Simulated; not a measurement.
Reaction (cleavage of the Si–Si bond): `[SiH3][SiH2][SiH]1[CH2][AlH]1` + NH₃ → `N[SiH2][SiH3]` + `[CH2]1[AlH][SiH2]1`

Computed with an electronic-structure code on PBE0-D4/def2-TZVP structures; ΔE is electronic, products minus reactants. CCSD(T)/CBS adds triple-zeta CCSD(T) − MP2 to the extrapolated MP2 energy (def2 sets, frozen cores). This one scheme is used for every species. Functionals use def2-TZVPP. Each species was taken in one conformer, which may not be the lowest.

`[SiH3][SiH2][SiH]1[CH2][AlH]1`:

Cartesian coordinates in Å:
```
Si -1.489 -2.427 0.571
Si -1.117 -0.121 0.666
Si 1.099 0.365 0.164
C 1.393 2.217 -0.311
Al 1.509 1.199 -1.969
H -2.900 -2.765 0.903
H -1.189 -2.930 -0.796
H -0.599 -3.127 1.537
H -1.541 0.403 1.998
H -1.969 0.544 -0.365
H 2.050 -0.241 1.138
H 0.643 2.954 -0.025
H 2.381 2.567 0.013
H 1.730 1.361 -3.525
```

NH₃:

```xyz
4

N    -0.207    0.171   -0.086
H     0.011   -0.536   -0.778
H     0.649    0.680    0.097
H    -0.453   -0.315    0.767
```

`N[SiH2][SiH3]`:

Z-matrix (Å, degrees):
```
Si
Si 1 2.341
N 1 1.724 2 108.6
H 1 1.497 2 108.1 3 -126.1
H 1 1.488 2 110.7 3 117.7
H 2 1.489 1 110.3 3 173.7
H 2 1.491 1 110.1 3 54.6
H 2 1.488 1 111.4 3 -65.4
H 3 1.008 1 119.6 2 167.4
H 3 1.007 1 119.6 2 -50.6
```

`[CH2]1[AlH][SiH2]1`:

Cartesian coordinates in Å:
```
C 0.355 -0.072 0.843
Al -1.155 -0.954 -0.023
Si 0.276 0.633 -0.946
H -0.012 0.662 1.572
H 1.285 -0.503 1.212
H -2.283 -2.031 0.233
H 1.401 0.157 -1.798
H 0.134 2.108 -1.092
```

| level | ΔE (kJ/mol) |
| --- | --- |
| PBE-D4 | 4.0 |
| PBE0-D4 | -1.0 |
| ωB97X-V | -16.9 |
| HF/def2-TZVPP | -40.2 |
| SCS-MP2/def2-TZVPP | -20.8 |
| MP2/def2-QZVPP | -14.3 |
| SCS-MP2/def2-QZVPP | -21.0 |
| HF/CBS(def2) | -41.6 |

**Question.** What does CCSD(T)/CBS give? (An estimate is asked.)

**Answer.** The program gave: -11.4 kJ/mol. The listed levels differ from it by 15.4, 10.4, -5.5, -28.8, -9.4, -2.9, -9.6, -30.2 kJ/mol.

Largest T1 diagnostic among the species: 0.014.

In def2-TZVPP, CCSD(T) changes the Hartree–Fock value by +28.3 kJ/mol (the triples alone add +5.4 kJ/mol) and MP2 changes it by +26.1 kJ/mol. From PBE to PBE0 (25 % exact exchange), in def2-TZVPP and without D4, ΔE moves by −4.9 kJ/mol.

CCSD(T)/CBS has its own doubt, a few kJ/mol and more with outer-core shells, so smaller differences from it don't rank the levels.

Wall-clock times of runs on species here (4 to 14 atoms): PBE-D4/def2-TZVPP single point (4 runs), 1.1 to 6 s each on 2 to 4 threads; PBE0-D4/def2-TZVPP single point (4 runs), 0.46 to 7.5 s each on 2 to 4 threads; CCSD(T)/def2-TZVPP single point (4 runs), 1.6 s to 10 min each on 2 to 4 threads, plus one NVIDIA H100 GPU for one of the runs; CCSD(T)/def2-QZVPP single point (2 runs), 10 to 20 s each on 2 threads, plus one NVIDIA H100 GPU for one of the runs; PBE0-D4/def2-TZVP relaxation (4 runs), 2.4 to 94 s each on 2 to 4 threads; PBE0-D4/def2-TZVP vibrational analysis (2 runs), 7.5 to 74 s each on 2 threads. They ran on various AMD EPYC and Arm Neoverse processors (where recorded). Some hosts and some GPUs were shared with other jobs. The program was a development build.
